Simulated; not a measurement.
Results of a calculation; reference values are marked as such.
Ne4+, 6 electrons, occupied as [He] 2s2 2p2.

Level of theory: scalar-relativistic Kohn-Sham, RPBE, spin-unpolarised, spherical densities, finite nucleus; Fermi nuclear charge, rms radius 3.0055 fm (a radial shooting solver on a logarithmic mesh with Libxc functionals).

Energy parts (Ry):
total: -241.48727
kinetic: 241.70206
electron-nucleus: -535.34042
Hartree: 71.30140
exchange-correlation: -19.15031

Orbitals (lengths in bohr, moments of r in powers of bohr; <r^-3> diverges for s and p1/2; r(max) is where P^2 peaks):
\begin{tabular}{lrrrrrr}
orbital & occ. & eigenvalue (Ry) & r(max) & <r^-3> & <1/r> & <r> \\ \hline
1s & 2 & -70.04239 & 0.1025 & - & 9.649 & 0.1574 \\
2s & 2 & -9.63697 & 0.6302 & - & 1.912 & 0.7633 \\
2p & 2 & -8.01702 & 0.5403 & 18.44 & 1.822 & 0.7083 \\
3s & 0 & -3.07232 & 1.897 & - & 0.6876 & 2.065 \\
\end{tabular}

The highest occupied level is 2p at -109.08 eV. The density falls to 0.001 e/bohr^3 at r = 2.01 bohr.

Timing: the calculation behind this took 0.04 s of wall time on one thread (processor not recorded).
